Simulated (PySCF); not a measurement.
B(F)(OH)(OEt) (C₂H₆BFO₂), SMILES CCOB(O)F. Heavy atoms are numbered as in [B:1]([F:2])([OH:3])[O:5][CH2:6][CH3:7]. Hydrogens are named by the atom that carries them.

Coordinates come from a PBE0-D3(BJ)/def2-SVP optimisation. The values are those of a single conformer.

Computed with PySCF with PBE/def2-TZVP.

Atomic charges (e), one atom of each kind:

```
atom        IAO  meta-Löwdin  Löwdin
--------  -----  -----------  ------
B1         0.67         0.59   -1.16
F2        -0.33        -0.30    0.33
O3 (OH)   -0.56        -0.52    0.21
H on O3    0.38         0.36    0.21
O5        -0.40        -0.37    0.39
C6 (CH2)  -0.05         0.00   -0.32
C7 (CH3)  -0.44        -0.36   -0.31
H on C6    0.15         0.12    0.13
H on C7    0.15         0.12    0.13
```

Question: Give the Mayer and Wiberg (Löwdin basis) orders of the bonds. (The exact figures need the calculation; the answer reports its results.)

Answer: 
```csv
bond,Mayer,Wiberg
B1–F2,1.20,2.06
B1–O3,1.34,1.99
B1–O5,1.34,1.88
O5–C6,0.95,1.36
C6–C7,1.02,1.33
```
